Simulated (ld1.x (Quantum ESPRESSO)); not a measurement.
**Configuration tests for Zr (TM semilocal)**

- Element: zirconium (Zr)
- Generator: ld1.x (Quantum ESPRESSO) 7.5
- Type: norm-conserving Troullier–Martins (semilocal form)
- Functional: LDA (PZ)
- Relativity: scalar-relativistic
- Frozen core: [Ar] 3d10
- Valence charge: 12
- Reference configuration: 4s2 4p6 4d2 5s1.5 5p0 (charge +0.5)
- Partial waves: 4s (bound): rc 1.90 bohr; 4d (bound): rc 2.45 bohr; 4p (bound): rc 1.25 bohr
- Local potential: the p channel
- Core correction: Bessel-smoothed model core inside 0.70 bohr

Occupied shells without a wave of their own: 5s. They enter only through the test configuration that unscreens the potential, and ld1.x also counts them in the model core charge.

Energies are relative to the spin-unpolarised reference configuration 4s2 4p6 4d2 5s1.5 5p0; without spin polarisation the order of configurations can differ from experiment. Spin-polarised rows fill each open shell by Hund’s rule, majority spin first.

ld1.x takes every shell without a wave as core, so the model core holds the 5s electrons as well and exchange and correlation see them twice. This cancels in the reference configuration, but the file is broken for other ones, and its errors say nothing about a proper core correction.

| valence configuration | charge | ΔE all-electron (eV) | error AE − PS (meV) |
| --- | --- | --- | --- |
| 4s2 4p6 4d2 5s2 5p0 | 0 | -2.971 | +395 |
| 4s2 4p6 4d2 5s1 5p0 | +1 | 4.381 | -576 |
| 4s2 4p6 4d2 5s0 5p0 | +2 | 17.622 | -2450 |
| 4s2 4p6 4d3 5s0 5p0 | +1 | 4.838 | -1518 |
| 4s2 4p6 4d2.5 5s1.5 5p0 | 0 | -2.445 | -19 |
| 4s2 4p6 4d2 5s1 5p1 | 0 | 0.146 | -500 |
| 4s2 4p6 4d2 5s0 5p2 | 0 | 3.424 | -1612 |
| 4s2 4p6 4d2 5s1.5 5p0 (spin-polarised) | +0.5 | -0.700 | -44 |
| 4s2 4p6 4d2 5s2 5p0 (spin-polarised) | 0 | -3.455 | +367 |

These tests converged, but a pseudo level misses the all-electron one widely, so the file describes the atom poorly there or has found another state: 4s2 4p6 4d2 5s0 5p0: empty 5s by 2.5 eV.

The potential misses its own reference levels by up to 1.0 eV.

Cost: the calculation behind this took 2.4 s of wall time on one thread (processor not recorded).
